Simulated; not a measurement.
Species: Fr VI. Configuration: [Hg] 6p2 (the NIST ground configuration). All-electron calculation, Dirac Kohn-Sham, PBE, spin-unpolarised, spherical densities, finite nucleus; open shells fill j = l - 1/2 first; Fermi nuclear charge, rms radius 5.6951 fm. Program: a radial shooting solver on a logarithmic mesh with Libxc functionals.

Radial electron density D(r) = 4 pi r^2 rho(r):

```
   r/bohr * D(r) (the largest magnitude, 165, reaches the edge; | marks zero)
 0.001403 |        *
  0.00162 |          *
 0.001886 |            *
 0.002178 |              *
 0.002515 |                 *
 0.002928 |                    *
 0.003382 |                        *
 0.003937 |                           *
 0.004547 |                               *
 0.005293 |                                   *
 0.006113 |                                      *
 0.007117 |                                        *
 0.008219 |                                          *
 0.009492 |                                           *
  0.01105 |                                          *
  0.01276 |                                         *
  0.01486 |                                       *
  0.01716 |                                      *
  0.01997 |                                     *
  0.02307 |                                       *
  0.02685 |                                          *
  0.03101 |                                              *
  0.03582 |                                                  *
   0.0417 |                                                      *
  0.04815 |                                                      *
  0.05606 |                                                   *
  0.06474 |                                               *
  0.07537 |                                            *
  0.08704 |                                            *
   0.1013 |                                               *
    0.117 |                                                   *
   0.1352 |                                                   *
   0.1573 |                                              *
   0.1817 |                                     *
   0.2115 |                               *
   0.2443 |                               *
   0.2844 |                                  *
   0.3285 |                                    *
   0.3824 |                                *
   0.4416 |                        *
     0.51 |                *
   0.5937 |            *
   0.6857 |          *
   0.7982 |         *
   0.9219 |       *
    1.073 |     *
    1.239 |   *
    1.443 |  *
    1.666 | *
    1.924 |*
     2.24 |*
    2.587 *
    3.012 *
    3.479 *
     4.05 *
    4.677 *
    5.445 *
```

D(r) has 4 maxima, at r = 0.00980, 0.0455, 0.127, 0.321 bohr, and minima at 0.0195, 0.0810, 0.227 bohr, inside which lie 2.04, 11.01, 30.07 electrons.

The run behind this took 0.18 s (wall time) on one thread (processor not recorded).
